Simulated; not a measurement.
Values are calculated unless marked as measured or tabulated.
Ga5+, configuration [He] 2s2 2p5 3s2 3p6 3d9 (not the ground configuration).

Level of theory: scalar-relativistic Kohn-Sham, PBE, spin-polarised, spherical densities, finite nucleus; open shells are filled with parallel spins first; Fermi nuclear charge, rms radius 3.9973 fm (a radial shooting solver on a logarithmic mesh with Libxc functionals).

Energy parts (eV):
| part | energy |
|---|---|
| total | -51581.154 |
| kinetic | 52472.539 |
| electron-nucleus | -121945.337 |
| Hartree | 19824.195 |
| exchange-correlation | -1932.551 |

Orbitals (lengths in bohr, moments of r in powers of bohr):
orbital  occ.  eigenvalue (eV)      <r>
1s up       1        -10407.51  0.04858
1s down     1        -10402.70  0.04856
2s up       1        -1396.924   0.2155
2s down     1        -1388.425   0.2158
2p up       3        -1241.600   0.1879
2p down     2        -1231.754   0.1883
3s up       1        -238.4566   0.6305
3s down     1        -236.3368   0.6324
3p up       3        -188.9282   0.6453
3p down     3        -186.7619   0.6483
3d up       5        -106.4820   0.6764
3d down     4        -104.3581   0.6842

The highest occupied level is 3d down at -104.36 eV. Summed over all electrons, <r^2> = 9.343 bohr^2, which gives a Langevin (diamagnetic) susceptibility term of -7.4 x 10^-6 cm^3/mol. The spin density at the nucleus is -1.422 e/bohr^3 (1s -8.145, 2s 5.142, 3s 1.581).

Timing: the calculation behind this took 0.11 s on one thread (processor not recorded).
